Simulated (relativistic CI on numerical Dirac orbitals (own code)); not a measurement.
Method of calculation: Dirac-Coulomb-Breit CI, KLI orbitals optimised for each configuration, QED by a radiative potential, unscaled Slater integrals (own radial code, finite nucleus).

The strongest absorption lines from the ground level of an ion, among the configurations computed and to levels below about 5730 eV (vacuum wavelength in Å, gf): 2.2776 (5.3), 2.2839 (5.5), 2.2840 (6.9), 2.2925 (1.4), 2.2937 (1.6), 2.6258 (0.9), 2.6482 (0.67), 12.140 (0.69).

Problem. Which ion is it?
A. Fm73+
B. Bh80+
C. Bh82+
D. Fl87+

Solution. B. Bh80+ has 27 electrons and the ground level 3s2 3p6 3d9 2D_5/2; the strongest line goes to 3s2 3p6 3d8 4f 2D°_5/2. The pattern of lines fixes the number of electrons, and along that sequence the line energies rise steadily with the charge (about as its square where n changes within one kind of shell, about linearly where n is kept but much faster in heavy ions where fine structure, which grows about as Z⁴, sets the gap, and irregularly where shells cross), which fixes Z. Configurations outside the model, such as inner-shell arrays, can give stronger lines. At this charge energies of transitions that change n are usually good to better than 1 %, and those within a shell (Δn = 0) to a few per cent.

LS names give the leading component of a level, which can be under half, so a name can repeat, a term be missing and a line seem to break the LS rules.

Run time: the run behind this took 0.84 s of wall time on one thread (processor not recorded).
